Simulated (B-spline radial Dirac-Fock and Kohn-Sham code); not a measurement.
Model: Dirac-Fock ΔSCF + Breit + QED. Program: an atomic code on a B-spline grid. The model has no electron correlation.

Q: An atom or ion in its tabulated ground configuration has these computed binding energies (the last is its least bound level). Which is it?

```
level  binding energy (eV)
   1s             185026.1
   2s              43261.3
2p1/2              42258.3
2p3/2              32984.0
   3s              16378.1
3p3/2              13516.9
   3d              12717.6
```

A: Mt⁸⁶⁺: Z = 109 with 23 electrons, [Ar] 3d5. The hydrogen-like estimate √(E/Ry) = 116.6 for the K level lies 7.6 above Z (screening lowers it, relativity raises it); the outermost level, at 12717.6 eV, fixes the charge.

Q: Identify the element and charge state from the binding energies below (tabulated ground configuration; the least bound level is included).

```
level  binding energy (eV)
   1s              41900.2
   2s               9065.9
2p1/2               8719.6
2p3/2               8297.1
   3s               3616.9
   3p               3444.0
```

A: La⁴⁴⁺: Z = 57 with 13 electrons, [Ne] 3s2 3p1. The hydrogen-like estimate √(E/Ry) = 55.5 for the K level lies 1.5 below Z (screening lowers it, relativity raises it); the outermost level, at 3444.0 eV, fixes the charge.
